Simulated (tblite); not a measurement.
Compound: C₄H₁₀NOP.
Z-matrix (Å and degrees, GFN2-xTB geometry), rows numbered from 1:
```
N 
P   1  1.6983
C   2  1.8750  1  102.99
C   3  1.5279  2  109.57  1   153.87
O   4  1.4063  3  113.09  2   -65.25
C   5  1.4078  4  113.28  3    65.87
C   6  1.5270  5  113.09  4   -65.48
H   1  1.0151  2  115.49  3   -26.10
H   1  1.0108  2  113.71  3   102.64
H   3  1.0928  2  109.65  1   -86.08
H   3  1.0958  2  109.77  1    33.46
H   4  1.0942  3  110.40  2   177.20
H   4  1.1017  3  109.35  2    57.67
H   6  1.1022  5  109.81  4    57.13
H   6  1.0939  5  105.14  4   173.88
H   7  1.0914  2  108.91  1    80.52
H   7  1.0939  2  109.35  1   -37.98
```

All values are computed: GFN2-xTB (tblite) harmonic vibrations without scaling, gas phase. Errors from tens to a few hundred cm⁻¹ against measured bands are possible. One conformer, not necessarily the lowest.

Harmonic wavenumbers (cm⁻¹): 135.3, 174.6, 196.2, 261.6, 300.5, 326.7, 381.8, 403.6, 544.2, 615.9, 669.2, 703.1, 774.2, 837.3, 856.5, 901.3, 935.1, 955.8, 980.0, 1021.5, 1052.8, 1095.9, 1136.7, 1145.1, 1183.5, 1230.2, 1259.0, 1292.3, 1333.0, 1345.4, 1426.5, 1434.3, 1461.6, 1465.6, 1473.1, 2847.6, 2852.8, 2915.7, 2939.8, 2951.0, 2955.5, 2958.5, 2974.6, 3354.2, 3437.5.

A = 3929, B = 1785, C = 1403 MHz; mass 119.050 u (most abundant isotopes); point group C1, symmetry number 1.

Q: What is the zero-point energy?

A: Half the sum of the wavenumbers: 30748 cm⁻¹ = 87.91 kcal/mol.

Q: What is S at 200 K and 1 bar for an ideal gas of classical rigid rotors and harmonic oscillators?

A: Translation 38.28, rotation 26.69, vibration 9.42: S = 74.4 cal/(mol K).

Q: And Cp and H(200 K) − H(0)?

A: Cp = 22.68 cal/(mol K), of which vibrations give 14.73 (their classical limit is 45 R = 89.4); H(200 K) − H(0) = 2.81 kcal/mol without the zero-point energy, 1.22 from vibrations.

Q: Blend soft modes into free rotors: weight 1/[1 + (100 cm⁻¹/ν̃)⁴] for the oscillator and the rest for a rotor with moment μB/(μ + B), μ = h/(8π²ν), B = 10⁻⁴⁴ kg m². What vibrational entropy results?

A: 9.50 cal/(mol K) in place of 9.42, which changes −T·S at 200 K by -0.02 kcal/mol.

Q: How do the functions run with temperature in this model?

A: 
```csv
T (K),S (cal/(mol K)),Cp (cal/(mol K)),H − H(0) (kcal/mol),G − H(0) (kcal/mol),ln q(vib)
50,54.3,9.3,0.41,-2.30,0.03
100,62.1,13.8,0.99,-5.22,0.35
298.15,85.2,32.0,5.49,-19.90,3.29
373.15,93.1,39.0,8.15,-26.59,4.66
500,106.0,49.3,13.78,-39.22,7.11
750,128.9,63.3,28.00,-68.66,12.08
1000,148.4,72.4,45.05,-103.38,16.89
```

q(vib) and H(0) count from the zero-point level.

Q: Which modes carry the vibrational entropy at 200 K?

A: 135.3 cm⁻¹: 2.12; 174.6 cm⁻¹: 1.66; 196.2 cm⁻¹: 1.46; 261.6 cm⁻¹: 1.00; 300.5 cm⁻¹: 0.80; 326.7 cm⁻¹: 0.69 cal/(mol K); the other 39 give 1.69 together.

Q: What must be added to the electronic energy to get the Gibbs energy at 200 K and 1 bar?

A: ZPE + [H(200 K) − H(0)] − T·S = 87.91 + 2.81 − 14.88 = 75.84 kcal/mol.

Hindered rotation and anharmonicity are outside this model. Other conformers, if any are populated, would add a mixing term that is left out. The structure is chiral; the term R ln 2 for an equal mix with its mirror image is left out.
